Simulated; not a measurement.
Consider the silylene formation by 1,1-elimination: `O=C[SiH](O)S` → `C=O` + `O[Si]S`.

Program: an electronic-structure code. Geometries: PBE0-D4/def2-TZVP. ΔE: electronic, gas phase. CBS: MP2 limit from def2 TZ/QZ plus the TZ coupled-cluster correction, frozen cores. This one scheme is used for every species. Functionals use def2-TZVPP. B3LYP here is the variant with VWN-RPA as its local correlation; programs differ in this. Each species was taken in one conformer, which may not be the lowest.

```csv
level,ΔE (kJ/mol),difference from CCSD(T)/CBS
B3LYP-D4,123.5,-10.1
ωB97X-V,143.6,10.0
ωB97M-V,126.0,-7.6
B2PLYP,122.4,-11.2
PBE,119.3,-14.3
r2SCAN,144.8,11.2
PBE0,132.9,-0.7
HF/def2-TZVPP,121.9,-11.7
MP2/def2-TZVPP,140.2,6.6
SCS-MP2/def2-TZVPP,131.8,-1.8
CCSD(T)/def2-TZVPP,128.2,-5.4
HF/def2-QZVPP,122.1,-11.5
MP2/def2-QZVPP,143.4,9.8
SCS-MP2/def2-QZVPP,135.5,1.9
MP2/CBS(def2),145.6,12.0
CCSD/CBS(def2),132.1,-1.5
CCSD(T)/CBS,133.6,0
```

Largest T1 diagnostic among the species: 0.015.

From PBE to PBE0 (25 % exact exchange), in def2-TZVPP and without D4, ΔE moves by +13.5 kJ/mol. The D4 term adds +13.4 kJ/mol with B3LYP and +7.4 kJ/mol with PBE0; it sums over pairs of atoms, weighted by their polarisabilities, and B3LYP, whose exchange is more repulsive, gets the larger term. In def2-TZVPP, CCSD(T) changes the Hartree–Fock value by +6.3 kJ/mol (the triples alone add +1.5 kJ/mol) and MP2 changes it by +18.3 kJ/mol.

CCSD(T)/CBS has its own doubt, a few kJ/mol and more with outer-core shells, so smaller differences from it don't rank the levels.

Wall-clock times of runs on species here (4 to 9 atoms): PBE0-D4/def2-TZVPP single point (3 runs), 0.35 to 2 s each on 2 to 4 threads; wB97X-V/def2-TZVPP single point (3 runs), 0.95 to 7 s each on 2 to 4 threads; MP2/def2-QZVPP single point, 19 s on 4 threads; CCSD(T)/def2-QZVPP single point (2 runs), 7 s to 9 min each on 2 threads. The processor was Intel Xeon Platinum 8488C (where recorded). Some hosts were shared, so the times are rough. The program was a development build.
